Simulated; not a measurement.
All-electron atom: Og in [Rn] 5f14 6d10 7p6 7d2 (a chosen configuration; the ground configuration is not known).

Calculated with a radial shooting solver on a logarithmic mesh with Libxc functionals: scalar-relativistic Kohn-Sham, PBE, spin-polarised, spherical densities, point nucleus; open shells are filled with parallel spins first (spin-orbit coupling, left out, can overturn this in heavy ions).

Energy parts (eV):
part                       energy
total                 -1482764.69
kinetic                2154723.13
electron-nucleus      -4128379.46
Hartree                 511598.58
exchange-correlation    -20706.94

Orbitals (lengths in bohr, moments of r in powers of bohr):
\begin{tabular}{lrrrr}
orbital & occ. & eigenvalue (eV) & <r> & <1/r> \\ \hline
1s down & 1 & -226077.3 & 0.008641 & 229.9 \\
1s up & 1 & -226077.3 & 0.008641 & 229.9 \\
2s up & 1 & -47432.44 & 0.03654 & 53.72 \\
2s down & 1 & -47432.43 & 0.03654 & 53.72 \\
2p up & 3 & -33531.44 & 0.03877 & 33.77 \\
2p down & 3 & -33531.44 & 0.03877 & 33.77 \\
3s up & 1 & -12881.33 & 0.09658 & 18.52 \\
3s down & 1 & -12881.33 & 0.09658 & 18.52 \\
3p up & 3 & -9213.902 & 0.1093 & 13.25 \\
3p down & 3 & -9213.900 & 0.1093 & 13.25 \\
3d up & 5 & -7347.583 & 0.1015 & 11.78 \\
3d down & 5 & -7347.579 & 0.1015 & 11.78 \\
4s up & 1 & -3802.580 & 0.2063 & 7.967 \\
4s down & 1 & -3802.576 & 0.2063 & 7.967 \\
4p up & 3 & -2624.593 & 0.2386 & 6.066 \\
4p down & 3 & -2624.589 & 0.2386 & 6.066 \\
4d up & 5 & -1916.584 & 0.2469 & 5.388 \\
4d down & 5 & -1916.580 & 0.2469 & 5.388 \\
4f up & 7 & -1289.687 & 0.2331 & 5.006 \\
4f down & 7 & -1289.683 & 0.2331 & 5.006 \\
5s up & 1 & -1062.261 & 0.4035 & 3.771 \\
5s down & 1 & -1062.253 & 0.4035 & 3.771 \\
5p up & 3 & -666.3344 & 0.4782 & 2.937 \\
5p down & 3 & -666.3270 & 0.4782 & 2.937 \\
5d up & 5 & -402.7864 & 0.5353 & 2.519 \\
5d down & 5 & -402.7795 & 0.5353 & 2.519 \\
6s up & 1 & -237.8820 & 0.7951 & 1.769 \\
6s down & 1 & -237.8614 & 0.7951 & 1.769 \\
5f up & 7 & -166.0152 & 0.6112 & 2.113 \\
5f down & 7 & -166.0054 & 0.6111 & 2.113 \\
6p up & 3 & -122.9624 & 0.9979 & 1.334 \\
6p down & 3 & -122.9319 & 0.9979 & 1.334 \\
6d up & 5 & -46.4436 & 1.281 & 1.013 \\
6d down & 5 & -46.4219 & 1.280 & 1.014 \\
7p up & 3 & -13.5504 & 2.452 & 0.5157 \\
7p down & 3 & -13.1705 & 2.421 & 0.5229 \\
7d up & 2 & -1.3424 & 4.981 & 0.2559 \\
\end{tabular}

The highest occupied level is 7d up at -1.342 eV. Summed over all electrons, <r^2> = 139.3 bohr^2, which gives a Langevin (diamagnetic) susceptibility term of -110 x 10^-6 cm^3/mol.

Run on one thread of a shared host, so times are rough (Arm Neoverse V2): 0.4 s of CPU time, 0.4 s wall, 14 iterations on 2728 mesh points.
